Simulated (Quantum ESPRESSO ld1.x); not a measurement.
Input file for ld1.x (Quantum ESPRESSO 7.5):

```
 &input
    atom='U',
    iswitch=1,
    rel=2,
    dft='PBESOL',
    config='[Rn] 5f4 7s1',
    rel_dist='energy',
    verbosity='high',
    lsmall=.true.,
    prefix='ld1',
    max_out_wfc=37,
    file_charge='ld1.rho',
 /
```

Command: `OMP_NUM_THREADS=1 ld1.x < ld1.in > ld1.out`

It prints (banner and zero overlaps left out):

```
     Program LD1 v.7.5 starts

     --------------------------- All-electron run ----------------------------

     dirac relativistic calculation

     atomic number is 92.00
     dft =PBESOL   lsd =0 sic =0 latt =0  beta=0.20 tr2=1.0E-14
     Exchange-correlation= PBESOL
                           (   1   4  10   8   0   0   0)
     mesh =2141 r(mesh) =  99.30654 a.u. xmin = -8.00 dx = 0.00800
     1 Ry =  13.60569312 eV, c = 137.03599908

     n l j   nl                  e(Ry)          e(Ha)          e(eV)
     Spin orbit split results
     1 0 0.5 1S 1( 2.00)   -8511.140202645   -4255.570101323-115799.9617240
     2 0 0.5 2S 1( 2.00)   -1589.575655583    -794.787827792 -21627.2785657
     2 1 0.5 2P 1( 2.00)   -1532.474376023    -766.237188011 -20850.3760790
     2 1 1.5 2P 1( 4.00)   -1251.127152100    -625.563576050 -17022.4520893
     3 0 0.5 3S 1( 2.00)    -401.271184722    -200.635592361  -5459.5725984
     3 1 0.5 3P 1( 2.00)    -375.394757962    -187.697378981  -5107.5058768
     3 1 1.5 3P 1( 4.00)    -310.570833887    -155.285416943  -4225.5314588
     4 0 0.5 4S 1( 2.00)    -102.275053173     -51.137526587  -1391.5229876
     4 1 0.5 4P 1( 2.00)     -90.636612732     -45.318306366  -1233.1739385
     4 1 1.5 4P 1( 4.00)     -73.731136480     -36.865568240  -1003.1632166
     3 2 1.5 3D 1( 4.00)    -269.728266111    -134.864133055  -3669.8400153
     3 2 2.5 3D 1( 6.00)    -256.580629197    -128.290314598  -3490.9573022
     5 0 0.5 5S 1( 2.00)     -22.796468201     -11.398234101   -310.1617506
     5 1 0.5 5P 1( 2.00)     -18.286095799      -9.143047900   -248.7950079
     5 1 1.5 5P 1( 4.00)     -14.288160963      -7.144080481   -194.4003334
     4 2 1.5 4D 1( 4.00)     -55.234426369     -27.617213185   -751.5026550
     4 2 2.5 4D 1( 6.00)     -52.127107201     -26.063553601   -709.2254240
     6 0 0.5 6S 1( 2.00)      -3.734883330      -1.867441665    -50.8156764
     5 2 1.5 5D 1( 4.00)      -7.714283187      -3.857141593   -104.9581697
     5 2 2.5 5D 1( 6.00)      -7.125157528      -3.562578764    -96.9427068
     4 3 2.5 4F 1( 6.00)     -27.813291170     -13.906645585   -378.4191044
     4 3 3.5 4F 1( 8.00)     -27.003949661     -13.501974831   -367.4074522
     6 1 0.5 6P 1( 2.00)      -2.460687035      -1.230343517    -33.4793527
     6 1 1.5 6P 1( 4.00)      -1.837426531      -0.918713265    -24.9994615
     5 3 2.5 5F 1( 4.00)      -0.493383237      -0.246691619     -6.7128209
     5 3 3.5 5F 1( 0.00)      -0.438748809      -0.219374404     -5.9694816
     7 0 0.5 7S 1( 1.00)      -0.638220431      -0.319110216     -8.6834313
     Averaged results
     1 0     1S 1( 2.00)   -8511.140202645   -4255.570101323-115799.9617240
     2 0     2S 1( 2.00)   -1589.575655583    -794.787827792 -21627.2785657
     2 1     2P 1( 6.00)   -1344.909560074    -672.454780037 -18298.4267525
     3 0     3S 1( 2.00)    -401.271184722    -200.635592361  -5459.5725984
     3 1     3P 1( 6.00)    -332.178808579    -166.089404289  -4519.5229315
     4 0     4S 1( 2.00)    -102.275053173     -51.137526587  -1391.5229876
     4 1     4P 1( 6.00)     -79.366295231     -39.683147616  -1079.8334572
     3 2     3D 1(10.00)    -261.839683962    -130.919841981  -3562.5103874
     5 0     5S 1( 2.00)     -22.796468201     -11.398234101   -310.1617506
     5 1     5P 1( 6.00)     -15.620805908      -7.810402954   -212.5318915
     4 2     4D 1(10.00)     -53.370034868     -26.685017434   -726.1363164
     6 0     6S 1( 2.00)      -3.734883330      -1.867441665    -50.8156764
     5 2     5D 1(10.00)      -7.360807792      -3.680403896   -100.1488920
     4 3     4F 1(14.00)     -27.350810308     -13.675405154   -372.1267317
     6 1     6P 1( 6.00)      -2.045180032      -1.022590016    -27.8260919
     5 3     5F 1( 4.00)      -0.462163564      -0.231081782     -6.2880556
     7 0     7S 1( 1.00)      -0.638220431      -0.319110216     -8.6834313

     final scf error:  8.1E-15 reached in  33 iterations

     Etot =  -56151.603652 Ry,  -28075.801826 Ha, -763981.487657 eV

     Ekin =   68908.885889 Ry,   34454.442944 Ha,  937553.154848 eV
     Encl = -145050.596883 Ry,  -72525.298441 Ha,-1973513.908493 eV
     Eh   =   20933.712416 Ry,   10466.856208 Ha,  284817.667055 eV
     Exc  =    -943.605074 Ry,    -471.802537 Ha,  -12838.401067 eV

     normalization and overlap integrals

     s(1S/1S) =  1.000000  <r> =   0.0136  <r2> =    0.0003  r(max) =   0.0081
     LC norm =  0.87236318 + SC norm =  0.12763682 =  1.00000000
     s(2S/2S) =  1.000000  <r> =   0.0565  <r2> =    0.0039  r(max) =   0.0485
     LC norm =  0.96993342 + SC norm =  0.03006658 =  1.00000000
     s(2P/2P) =  1.000000  <r> =   0.0458  <r2> =    0.0027  r(max) =   0.0352
     LC norm =  0.96982442 + SC norm =  0.03017558 =  1.00000000
     s(2P/2P) =  1.000000  <r> =   0.0560  <r2> =    0.0038  r(max) =   0.0437
     LC norm =  0.97449723 + SC norm =  0.02550277 =  1.00000000
     s(3S/3S) =  1.000000  <r> =   0.1471  <r2> =    0.0249  r(max) =   0.1373
     LC norm =  0.98968455 + SC norm =  0.01031545 =  1.00000000
     s(3P/3P) =  1.000000  <r> =   0.1383  <r2> =    0.0224  r(max) =   0.1267
     LC norm =  0.98973526 + SC norm =  0.01026474 =  1.00000000
     s(3P/3P) =  1.000000  <r> =   0.1567  <r2> =    0.0285  r(max) =   0.1440
     LC norm =  0.99111015 + SC norm =  0.00888985 =  1.00000000
     s(4S/4S) =  1.000000  <r> =   0.3200  <r2> =    0.1157  r(max) =   0.3055
     LC norm =  0.99625873 + SC norm =  0.00374127 =  1.00000000
     s(4P/4P) =  1.000000  <r> =   0.3184  <r2> =    0.1155  r(max) =   0.3007
     LC norm =  0.99636173 + SC norm =  0.00363827 =  1.00000000
     s(4P/4P) =  1.000000  <r> =   0.3550  <r2> =    0.1431  r(max) =   0.3363
     LC norm =  0.99689292 + SC norm =  0.00310708 =  1.00000000
     s(3D/3D) =  1.000000  <r> =   0.1351  <r2> =    0.0214  r(max) =   0.1115
     LC norm =  0.99121565 + SC norm =  0.00878435 =  1.00000000
     s(3D/3D) =  1.000000  <r> =   0.1405  <r2> =    0.0230  r(max) =   0.1160
     LC norm =  0.99155931 + SC norm =  0.00844069 =  1.00000000
     s(5S/5S) =  1.000000  <r> =   0.6678  <r2> =    0.4988  r(max) =   0.6327
     LC norm =  0.99879897 + SC norm =  0.00120103 =  1.00000000
     s(5P/5P) =  1.000000  <r> =   0.6952  <r2> =    0.5430  r(max) =   0.6533
     LC norm =  0.99889472 + SC norm =  0.00110528 =  1.00000000
     s(5P/5P) =  1.000000  <r> =   0.7751  <r2> =    0.6745  r(max) =   0.7249
     LC norm =  0.99907767 + SC norm =  0.00092233 =  1.00000000
     s(4D/4D) =  1.000000  <r> =   0.3517  <r2> =    0.1426  r(max) =   0.3231
     LC norm =  0.99710145 + SC norm =  0.00289855 =  1.00000000
     s(4D/4D) =  1.000000  <r> =   0.3627  <r2> =    0.1514  r(max) =   0.3336
     LC norm =  0.99722996 + SC norm =  0.00277004 =  1.00000000
     s(6S/6S) =  1.000000  <r> =   1.4894  <r2> =    2.4802  r(max) =   1.3637
     LC norm =  0.99971634 + SC norm =  0.00028366 =  1.00000000
     s(5D/5D) =  1.000000  <r> =   0.8709  <r2> =    0.8623  r(max) =   0.7852
     LC norm =  0.99927212 + SC norm =  0.00072788 =  1.00000000
     s(5D/5D) =  1.000000  <r> =   0.8997  <r2> =    0.9203  r(max) =   0.8108
     LC norm =  0.99931246 + SC norm =  0.00068754 =  1.00000000
     s(4F/4F) =  1.000000  <r> =   0.3521  <r2> =    0.1453  r(max) =   0.2843
     LC norm =  0.99757178 + SC norm =  0.00242822 =  1.00000000
     s(4F/4F) =  1.000000  <r> =   0.3576  <r2> =    0.1497  r(max) =   0.2889
     LC norm =  0.99762428 + SC norm =  0.00237572 =  1.00000000
     s(6P/6P) =  1.000000  <r> =   1.6758  <r2> =    3.1611  r(max) =   1.4892
     LC norm =  0.99977750 + SC norm =  0.00022250 =  1.00000000
     s(6P/6P) =  1.000000  <r> =   1.9259  <r2> =    4.1820  r(max) =   1.6925
     LC norm =  0.99983193 + SC norm =  0.00016807 =  1.00000000
     s(5F/5F) =  1.000000  <r> =   1.5806  <r2> =    3.2313  r(max) =   1.0727
     LC norm =  0.99973116 + SC norm =  0.00026884 =  1.00000000
     s(5F/5F) =  1.000000  <r> =   1.6538  <r2> =    3.5819  r(max) =   1.0988
     LC norm =  0.99974810 + SC norm =  0.00025190 =  1.00000000
     s(7S/7S) =  1.000000  <r> =   3.8759  <r2> =   16.8214  r(max) =   3.4220
     LC norm =  0.99995893 + SC norm =  0.00004107 =  1.00000000

     LC charge = 90.25261302 + SC charge =  0.74738698 = 91.00000000

     ------------------------ End of All-electron run ------------------------
```

Run on one thread of a shared host, so times are rough (Intel(R) Xeon(R) Processor @ 2.60GHz): 0.74 s of CPU time, 2.4 s wall, 33 iterations on 2141 mesh points.
